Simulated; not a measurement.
Steps of a relaxation of `NC1=C[SiH]1[SiH3]` with RKS PBE-D4/def2-SVP.

```sh
$ dft run in.yaml --threads 4 --pin off --events-out ev --progress --plain --max-ram 10444MiB
```

```yaml
crystal:
  periodic: [false, false, false]
  atoms:
    - {symbol: N, position_ang: [-1.754800, 1.191700, 1.058500]}
    - {symbol: C, position_ang: [-0.974300, 0.242200, 0.734600]}
    - {symbol: C, position_ang: [-0.939700, -1.030400, 0.483800]}
    - {symbol: Si, position_ang: [0.767700, -0.227700, 0.467800]}
    - {symbol: Si, position_ang: [1.582900, -0.166900, -1.613700]}
    - {symbol: H, position_ang: [-2.714800, 0.933200, 1.367700]}
    - {symbol: H, position_ang: [-1.383000, 1.956800, 1.653500]}
    - {symbol: H, position_ang: [-1.473000, -1.890500, 0.421600]}
    - {symbol: H, position_ang: [1.508500, -0.644000, 1.688100]}
    - {symbol: H, position_ang: [2.910800, 0.516400, -1.551300]}
    - {symbol: H, position_ang: [1.794600, -1.525700, -2.124200]}
    - {symbol: H, position_ang: [0.752200, 0.589600, -2.552400]}
basis:
  gaussian: {orbitals: def2-SVP}
hamiltonian: {xc: pbe, dispersion: d4}
relax: {f_tol: 0.03, max_steps: 200}
```

Positions (Å) and forces (eV/Å) along the path, 10 of 13 steps:

```xyz
12
step=1 energy=-19410.3465 eV
N    -1.755    1.192    1.058   -3.906    4.533    2.237
C    -0.974    0.242    0.735    2.441   -1.145   -0.244
C    -0.940   -1.030    0.484    2.553    0.358   -0.641
Si    0.768   -0.228    0.468   -0.776   -0.956    0.594
Si    1.583   -0.167   -1.614    1.040    0.369   -0.103
H    -2.715    0.933    1.368    0.401    0.148   -0.257
H    -1.383    1.957    1.653   -0.142   -0.325   -0.620
H    -1.473   -1.891    0.422   -2.051   -2.924   -0.248
H     1.508   -0.644    1.688    0.561    0.170    0.154
H     2.911    0.516   -1.551    0.344    0.089   -0.209
H     1.795   -1.526   -2.124    0.098   -0.665   -0.295
H     0.752    0.590   -2.552   -0.565    0.349   -0.367
12
step=2 energy=-19411.0441 eV
N    -1.824    1.228    1.128   -1.243    1.172    0.699
C    -1.017    0.218    0.798    0.703    0.303    0.136
C    -0.998   -1.079    0.501    1.279   -0.217   -0.343
Si    0.718   -0.309    0.462   -0.386   -0.711    0.398
Si    1.706   -0.157   -1.624    0.162    0.257   -0.124
H    -2.782    0.999    1.433    0.188    0.031   -0.144
H    -1.433    2.028    1.645    0.004   -0.274   -0.318
H    -1.587   -1.971    0.394   -0.662   -0.527   -0.029
H     1.605   -0.588    1.657    0.043    0.118   -0.113
H     3.053    0.527   -1.684   -0.054   -0.003    0.062
H     1.881   -1.539   -2.167    0.038   -0.198   -0.099
H     0.755    0.589   -2.509   -0.071    0.049   -0.126
12
step=3 energy=-19411.1467 eV
N    -1.820    1.243    1.125   -0.176   -0.138    0.071
C    -0.994    0.199    0.835    0.034    0.319    0.113
C    -0.991   -1.119    0.528    0.461   -0.084   -0.055
Si    0.727   -0.404    0.500   -0.342   -0.215    0.025
Si    1.691   -0.138   -1.630   -0.015    0.004    0.034
H    -2.785    1.038    1.403    0.041   -0.020   -0.061
H    -1.427    2.066    1.587    0.070   -0.111   -0.117
H    -1.644   -1.996    0.388   -0.080    0.238    0.089
H     1.669   -0.592    1.677   -0.047    0.012   -0.163
H     3.025    0.572   -1.638   -0.051   -0.024    0.000
H     1.888   -1.522   -2.199    0.057    0.043   -0.030
H     0.737    0.598   -2.542    0.047   -0.026    0.095
12
step=4 energy=-19411.1472 eV
N    -1.806    1.221    1.134    0.266   -0.045   -0.130
C    -0.964    0.185    0.870   -0.183    0.436    0.457
C    -0.977   -1.149    0.656    0.247    0.017   -0.598
Si    0.730   -0.476    0.503   -0.180   -0.099    0.189
Si    1.672   -0.140   -1.617    0.047    0.014   -0.014
H    -2.802    1.069    1.319    0.144   -0.064    0.007
H    -1.401    2.091    1.479   -0.128   -0.018   -0.057
H    -1.702   -1.919    0.392   -0.224   -0.277    0.204
H     1.717   -0.687    1.628    0.029    0.034   -0.042
H     2.957    0.651   -1.598   -0.020    0.008    0.018
H     1.976   -1.478   -2.240    0.009    0.001   -0.029
H     0.677    0.576   -2.492   -0.007   -0.005   -0.004
12
step=6 energy=-19411.1966 eV
N    -1.789    1.236    1.110    0.027   -0.024    0.012
C    -0.969    0.189    0.853   -0.003   -0.031   -0.025
C    -1.019   -1.145    0.607   -0.039   -0.070   -0.026
Si    0.700   -0.524    0.475   -0.060    0.000   -0.024
Si    1.681   -0.139   -1.626    0.004   -0.019    0.023
H    -2.760    1.066    1.383   -0.033   -0.026   -0.001
H    -1.385    2.110    1.435    0.024    0.071    0.011
H    -1.770   -1.948    0.537    0.047    0.080    0.021
H     1.697   -0.725    1.591    0.023    0.007    0.010
H     2.920    0.715   -1.527    0.011    0.015   -0.002
H     2.079   -1.442   -2.274    0.010    0.003   -0.008
H     0.692    0.551   -2.528   -0.009   -0.005    0.008
12
step=7 energy=-19411.1988 eV
N    -1.774    1.237    1.129   -0.006   -0.046    0.003
C    -0.969    0.184    0.853    0.011    0.051   -0.009
C    -1.035   -1.149    0.601   -0.005    0.013   -0.007
Si    0.689   -0.545    0.465    0.003    0.016    0.009
Si    1.685   -0.145   -1.625   -0.003    0.002   -0.005
H    -2.752    1.080    1.384    0.005    0.000   -0.001
H    -1.365    2.118    1.434    0.012   -0.001   -0.007
H    -1.799   -1.935    0.538    0.002   -0.012    0.010
H     1.693   -0.735    1.578   -0.006   -0.024    0.008
H     2.886    0.762   -1.522   -0.011    0.003    0.009
H     2.146   -1.429   -2.269   -0.001    0.002    0.003
H     0.672    0.502   -2.532   -0.001   -0.004   -0.014
12
step=8 energy=-19411.2000 eV
N    -1.760    1.241    1.142   -0.022    0.011    0.020
C    -0.966    0.185    0.852    0.019    0.024   -0.005
C    -1.046   -1.147    0.596    0.011    0.073    0.014
Si    0.682   -0.561    0.458    0.022   -0.013    0.013
Si    1.683   -0.145   -1.627    0.031    0.007   -0.027
H    -2.741    1.093    1.390    0.023    0.013   -0.002
H    -1.347    2.129    1.425   -0.007   -0.052   -0.017
H    -1.820   -1.923    0.547   -0.029   -0.058   -0.013
H     1.686   -0.781    1.567   -0.009   -0.001   -0.004
H     2.842    0.820   -1.508   -0.050   -0.037   -0.010
H     2.211   -1.415   -2.254   -0.012    0.044    0.024
H     0.653    0.448   -2.554    0.023   -0.011    0.008
12
step=10 energy=-19411.2012 eV
N    -1.748    1.247    1.154   -0.002    0.023    0.005
C    -0.964    0.188    0.851    0.003   -0.030   -0.003
C    -1.057   -1.141    0.585   -0.019    0.021    0.012
Si    0.677   -0.572    0.455   -0.003    0.000   -0.008
Si    1.679   -0.146   -1.627    0.040    0.002   -0.027
H    -2.729    1.107    1.405    0.000    0.004   -0.001
H    -1.326    2.129    1.435   -0.002   -0.009    0.000
H    -1.838   -1.912    0.528    0.010   -0.008   -0.004
H     1.677   -0.811    1.564    0.001   -0.001   -0.006
H     2.791    0.871   -1.513   -0.029   -0.025   -0.008
H     2.275   -1.401   -2.221   -0.018    0.042    0.016
H     0.639    0.385   -2.582    0.020   -0.019    0.025
12
step=11 energy=-19411.2017 eV
N    -1.741    1.252    1.161    0.019    0.019   -0.008
C    -0.963    0.190    0.851   -0.006   -0.046    0.001
C    -1.065   -1.136    0.578   -0.013   -0.006   -0.002
Si    0.673   -0.579    0.452   -0.005   -0.002   -0.006
Si    1.681   -0.147   -1.625    0.010    0.000   -0.048
H    -2.723    1.119    1.412   -0.017   -0.005    0.002
H    -1.311    2.129    1.446    0.001    0.022    0.010
H    -1.849   -1.904    0.514    0.018    0.014    0.002
H     1.670   -0.833    1.559    0.002    0.002    0.002
H     2.759    0.906   -1.521   -0.024   -0.021   -0.002
H     2.320   -1.389   -2.202   -0.015    0.035    0.020
H     0.628    0.336   -2.591    0.029   -0.013    0.028
12
step=13 energy=-19411.2021 eV
N    -1.730    1.259    1.170    0.018   -0.009   -0.012
C    -0.964    0.190    0.853   -0.015    0.001    0.009
C    -1.077   -1.134    0.572    0.011    0.004   -0.004
Si    0.667   -0.589    0.446   -0.004    0.003    0.000
Si    1.680   -0.150   -1.627    0.006    0.009   -0.020
H    -2.715    1.136    1.415    0.004   -0.002    0.002
H    -1.291    2.129    1.462   -0.005    0.000    0.001
H    -1.864   -1.898    0.503   -0.004    0.003    0.003
H     1.663   -0.852    1.552   -0.001   -0.003    0.003
H     2.715    0.945   -1.524   -0.015   -0.015   -0.001
H     2.373   -1.372   -2.179   -0.012    0.017    0.009
H     0.620    0.282   -2.608    0.017   -0.008    0.011
```

Hardware: 4 threads of an Arm Neoverse V1 on a shared host. Wall time 17 s, peak host memory 0.16 GiB.
